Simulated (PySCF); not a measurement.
# Electron correlation in Nd (neodymium, neutral)

[Xe] 4f4 6s1 6p1, one real determinant (an excited configuration). Computed with PySCF 2.14 in cc-pVDZ-X2C, with the spin-free X2C one-electron Hamiltonian (Gaussian nucleus). Frozen: [Kr] 4d10; 14 electrons correlated.

```
  level  correlation energy (mhartree)
   CCSD                        -332.49
    (T)                         -14.35
CCSD(T)                        -346.84
```

Diagnostics: T1 = 0.020, D1 = 0.0819, largest double amplitude 0.117.

The real determinant used has ⟨L²⟩ near 36 against 56 for a pure K term, so it mixes terms. Spin-orbit coupling, absent here, splits the open shell strongly.

Cost of the coupled-cluster step: about 23 core-seconds, for 14 correlated electrons.

The basis was made for the ground configuration and has no added diffuse functions, which can raise the energy of the promoted electron.

The reference is one real determinant that mixes LS terms of this configuration.
